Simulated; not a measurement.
The numbers below are computed, except where a source is named.
Q: These are the eigenvalues of the occupied orbitals of an atom or ion with whole-number occupations (eV). Level of theory: Dirac Kohn-Sham, BLYP, spin-unpolarised, spherical densities, finite nucleus; Fermi nuclear charge, rms radius of each element as measured or else 0.836 A^(1/3) + 0.57 fm (a radial shooting solver on a logarithmic mesh with Libxc functionals).

| orbital | eigenvalue |
|---|---|
| 1s1/2 | -98390.54 |
| 2s1/2 | -17922.98 |
| 2p1/2 | -17255.76 |
| 2p3/2 | -14504.63 |
| 3s1/2 | -4414.837 |
| 3p1/2 | -4109.786 |
| 3p3/2 | -3487.562 |
| 3d3/2 | -2988.486 |
| 3d5/2 | -2858.187 |
| 4s1/2 | -1072.097 |
| 4p1/2 | -937.2181 |
| 4p3/2 | -780.7573 |
| 4d3/2 | -561.5248 |
| 4d5/2 | -532.3696 |
| 4f5/2 | -246.1390 |
| 4f7/2 | -239.0891 |
| 5s1/2 | -226.3497 |
| 5p1/2 | -177.2095 |
| 5p3/2 | -144.0815 |
| 5d3/2 | -73.0308 |
| 5d5/2 | -68.4365 |
| 6s1/2 | -42.2895 |
| 6p1/2 | -29.5939 |
| 6p3/2 | -24.8402 |

Which element is it, and in what charge state? The configuration may be excited.

A: Z = 86, radon, charge +2: Rn2+ in [Xe] 4f14 5d(3/2: 4, 5/2: 5) 6s2 6p(1/2: 2, 3/2: 3). The list shows which subshells hold electrons but not how many an open one holds; the 1s level, -3615.8 hartree, gives Z - s = 85.0 by -(Z - s)^2/2, which with screening and relativity narrows Z to a few neighbours, and the depths of the outer levels then fix element, charge and occupations together.

Run time: the run behind this took 0.13 s of wall time on one thread (processor not recorded).
